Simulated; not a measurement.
Pulling on the N5–H6 bond in BH6N (SMILES B.N) (multiplicity 1 held, fragments rigid). Energies count from the point at 1.016 Å.
Geometry at that point (charge 0, multiplicity 1):
| atom | x (Å) | y (Å) | z (Å) |
|---|---|---|---|
| B | 0.2411 | 0.7165 | 0.5414 |
| H | 1.0605 | 0.2665 | 1.3068 |
| H | 0.6902 | 1.5428 | -0.2170 |
| H | -0.7851 | 1.0601 | 1.0786 |
| N | -0.1889 | -0.5612 | -0.4241 |
| H | -0.5824 | -1.3176 | 0.1283 |
| H | 0.6167 | -0.9253 | -0.9248 |
| H | -0.8834 | -0.2803 | -1.1103 |

Signs of static correlation in cc-pVTZ, with CASSCF(2,2), from runs.

```tsv
R (Å)	T1 of restricted CCSD	⟨S²⟩ of UHF	largest double amplitude of restricted CCSD	weight of the CASSCF reference in MRCISD	CASSCF natural occupations
0.813	0.008	0.000	0.028	0.905	1.99 0.01
0.914	0.008	0.000	0.028	0.905	1.99 0.01
1.016	0.008	0.000	0.028	0.904	1.98 0.02
1.118	0.008	0.000	0.028	0.903	1.97 0.03
1.219	0.009	0.000	0.031	0.903	1.96 0.04
1.372	0.009	0.000	0.050	0.902	1.94 0.06
1.524	0.011	0.100	0.079	0.902	1.90 0.10
1.778	0.013	0.630	0.089	0.901	1.81 0.19
2.032	0.017	0.847	0.144	0.901	1.67 0.33
2.337	0.023	0.951	…	0.901	1.48 0.52
2.743	0.030	0.996	…	0.900	1.27 0.73
3.251	0.037	1.010	0.656	0.900	1.12 0.88
```

**Question.** What belongs in the gaps?

**Answer.** 
- 2.337, largest double amplitude of restricted CCSD: 0.296
- 2.743, largest double amplitude of restricted CCSD: 0.494

Doubts at one or more of the structures used: a restricted determinant that unrestricted orbitals would lower (R-CCSD(T)/cc-pVTZ); other coupled-cluster roots lie near (R-CCSD(T)/cc-pVTZ); a spin-contaminated determinant (U-CCSD(T)/cc-pVTZ); T1 above 0.05 (U-CCSD(T)/cc-pVTZ).
